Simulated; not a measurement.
A set of 12 reactions (hydrolysis), with CCSD(T)/CBS values in kJ/mol:

| reaction | ΔE |
| --- | --- |
| `C[SiH2]C(=N)Cl` + H₂O → `C[SiH2]C(=N)O` + HCl | -11.8 |
| `[NH2][GaH][CH2][SiH3]` + H₂O → `[NH2][GaH][OH]` + `C[SiH3]` | -52.3 |
| `CN[SiH2]BN` + H₂O → `NBO` + `CN[SiH3]` | -129.4 |
| `C[SiH](F)OCF` + H₂O → `C[SiH](O)F` + `OCF` | -2.1 |
| `[OH][Ta]([F])([F])=[S]` + H₂O → `[OH][Ta]([OH])([F])=[S]` + H–F | 22.8 |
| `FC1=C[SiH]1[GaH2]` + H₂O → `O[SiH]1C=C1F` + `[GaH3]` | -84.3 |
| `CC(C)O[Si]N` + H₂O → `CC(C)O[Si]O` + NH₃ | -38.4 |
| `N[SiH](O)N[SiH3]` + H₂O → `O[SiH](O)N[SiH3]` + NH₃ | -47.7 |
| `C[SiH](F)SS` + H₂O → `C[SiH](O)F` + `SS` | -42.5 |
| `C[SiH2]C(=N)Cl` + H₂O → `N=C(Cl)[SiH2]O` + CH₄ | -95.8 |
| `C[Si](F)([SiH3])Cl` + H₂O → `C[Si](O)(F)Cl` + SiH₄ | -124.6 |
| `CB[SiH2]OC` + H₂O → `CO[SiH2]BO` + CH₄ | -147.7 |

Isolated molecules relaxed with PBE0-D4/def2-TZVP; ΔE leaves out vibrations. CBS: MP2 limit from def2 TZ/QZ plus the TZ coupled-cluster correction, frozen cores. This one scheme is used for every species. Functionals use def2-TZVPP. B3LYP here is the variant with VWN-RPA as its local correlation; programs differ in this. def2 core potentials past Kr. For Ga, Ta outer-core shells are correlated without core-valence functions, which leaves a few kJ/mol of doubt a bond. Scalar relativity is left out up to krypton. One conformer a species, not always the lowest.

(1) Give the mean, mean absolute and largest difference (level minus CCSD(T)/CBS, kJ/mol) for: PBE0-D4, B3LYP-D4, ωB97M-V, r2SCAN, PBE0, B3LYP, HF/def2-TZVPP, SCS-MP2/def2-TZVPP, CCSD/def2-TZVPP, CCSD(T)/def2-TZVPP, MP2/def2-QZVPP, SCS-MP2/def2-QZVPP, MP2/CBS(def2), CCSD/CBS(def2). (An estimate is asked.)

The largest T1 diagnostic in the set is 0.020, for `[OH][Ta]([F])([F])=[S]` (customary mark 0.02).

CCSD(T)/CBS is a level of theory with its own doubt, and the functionals carry their triple-zeta basis error, so these figures describe this set and don't rank the functionals.

Results:

(1) The program gave:
| level | mean | mean absolute | largest |
| --- | --- | --- | --- |
| PBE0-D4 | 2.1 | 4.0 | 11.7 |
| B3LYP-D4 | -3.4 | 4.4 | -8.4 |
| ωB97M-V | -5.2 | 6.1 | -12.4 |
| r2SCAN | -4.6 | 6.1 | -11.7 |
| PBE0 | -0.9 | 4.0 | -9.2 |
| B3LYP | -8.5 | 10.0 | -18.3 |
| HF/def2-TZVPP | -17.8 | 18.7 | -34.6 |
| SCS-MP2/def2-TZVPP | -6.8 | 6.9 | -13.1 |
| CCSD/def2-TZVPP | -5.5 | 5.5 | -9.9 |
| CCSD(T)/def2-TZVPP | -3.5 | 3.5 | -5.6 |
| MP2/def2-QZVPP | -2.1 | 2.9 | -7.1 |
| SCS-MP2/def2-QZVPP | -5.0 | 5.2 | -11.7 |
| MP2/CBS(def2) | -0.6 | 2.6 | 5.1 |
| CCSD/CBS(def2) | -1.9 | 2.3 | -4.8 |

Wall times of runs on species here (2 to 15 atoms): PBE0-D4/def2-TZVPP single point (33 runs), 0.15 to 6 s each on 2 to 4 threads; B97M-V/def2-TZVPP single point (31 runs), 0.45 to 17 s each on 2 to 4 threads; CCSD(T)/def2-QZVPP single point (9 runs), 0.75 to 29 s each on 2 threads, plus one NVIDIA H100 GPU for one of the runs; MP2/def2-QZVPP single point (23 runs), 4.3 to 57 s each on 2 to 4 threads; PBE0-D4/def2-TZVP relaxation (33 runs), 0.65 to 82 s each on 2 to 4 threads; PBE0-D4/def2-TZVP vibrational analysis (31 runs), 0.8 s to 6.3 min each on 2 to 4 threads. They ran on various AMD EPYC, Arm Neoverse and Intel Xeon processors (where recorded). Some hosts and some GPUs were shared, and the program was a development build.
